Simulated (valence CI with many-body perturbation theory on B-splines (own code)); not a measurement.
Ds105+: one-electron terms

Computed by relativistic CI+MBPT: three valence electrons over a frozen Dirac-Fock core [He], radial functions for each j: 11 s, 11 p, 9 d, 7 f, 5 g, 2 h, 1 i, with the one-electron correlation potential Σ1, the two-electron term Σ2, the three-electron term Σ3, Breit, model QED; selected CI, second order for the rest (own B-spline code, finite nucleus).

The last digits are not significant, and no measured levels were compared; by estimate large intervals hold to a few tenths of a per cent, small ones and those within an open d or f shell to about a per cent.

These are the spectroscopic orbitals of the CI (the correlating ones are not listed), shaped by the core and the other valence electrons. h is the expectation value of the core's Dirac-Fock operator, without the valence repulsion; Σ1 is computed up to l = 3 at one energy for each symmetry, that of its lowest orbital but kept below the first core excitation, so for empty shells it is not the orbital's own correlation shift; Breit and QED include the response of the core.

```tsv
Orbital	h (hartree)	Σ1 (cm⁻¹)	Breit (cm⁻¹)	QED (cm⁻¹)	⟨r⟩ (bohr)
2s1/2	-1925.7	-2534	558673	817060	0.04056
3s1/2	-805.2	-710	147987	228934	0.09962
4s1/2	-433.45	-283	56096	91084	0.1873
5s1/2	-269.17	-139	27292	44751	0.3031
2p1/2	-1914.5	-10441	1172346	193454	0.03148
3p1/2	-802.45	-2610	287490	40486	0.09093
4p1/2	-432.41	-1014	103671	15340	0.1788
5p1/2	-268.67	-493	49924	7404	0.2949
2p3/2	-1522	-2415	208749	152627	0.04360
3p3/2	-685.43	-640	64297	40901	0.1089
4p3/2	-384.09	-258	41948	16586	0.2030
5p3/2	-244.43	-129	21266	8303	0.3253
3d3/2	-684.52	-257	8006	3690	0.09058
4d3/2	-383.7	-119	4519	2573	0.1848
5d3/2	-244.23	-62.7	2016	1517	0.3075
3d5/2	-659.45	-166	2181	12417	0.09586
4d5/2	-372.98	-75.2	1257	6075	0.1914
5d5/2	-238.73	-39.6	622	3282	0.3153
4f5/2	-372.93	-16.4	43.8	-1159	0.1634
5f5/2	-238.71	-9.6	36.8	-523	0.2875
4f7/2	-367.98	-13.8	13.3	1250	0.1669
5f7/2	-236.15	-7.9	11.3	707	0.2915
5g7/2	-236.15		0.2	-411	0.2539
5g9/2	-234.66		0.1	328	0.2566
```

Among the shells of the start configuration 2s2 2p1, Σ1 is largest in size for 2p1/2, where it is 0.0025 % of h.

Lowest root of each symmetry, sizes in configuration state functions:

| J | Parity | Roots | Reference | Variational | Second order | Change by selected CI (cm⁻¹) | Change by second order (cm⁻¹) |
| --- | --- | --- | --- | --- | --- | --- | --- |
| 1/2 | even | 16 | 50 | 9710 | 4666 | -47418 | 0 |
| 3/2 | even | 19 | 70 | 16737 | 13699 | -23753 | 0 |
| 5/2 | even | 14 | 66 | 18603 | 21260 | -25270 | -1 |
| 7/2 | even | 4 | 41 | 10380 | 19455 | -14979 | -2 |
| 9/2 | even | 2 | 23 | 8819 | 17811 | -14987 | -2 |
| 1/2 | odd | 15 | 48 | 9622 | 6409 | -41934 | 0 |
| 3/2 | odd | 21 | 72 | 18030 | 12458 | -27580 | 0 |
| 5/2 | odd | 12 | 62 | 17932 | 18010 | -22238 | -2 |
| 7/2 | odd | 5 | 43 | 11567 | 22467 | -17912 | -2 |
| 9/2 | odd | 1 | 20 | 5540 | 5417 | -9602 | -3 |

The calculation behind this took 1.7 min (wall time) on one thread of Intel Xeon Platinum 8488C (Sapphire Rapids). The host was shared with other jobs, which can slow a run.
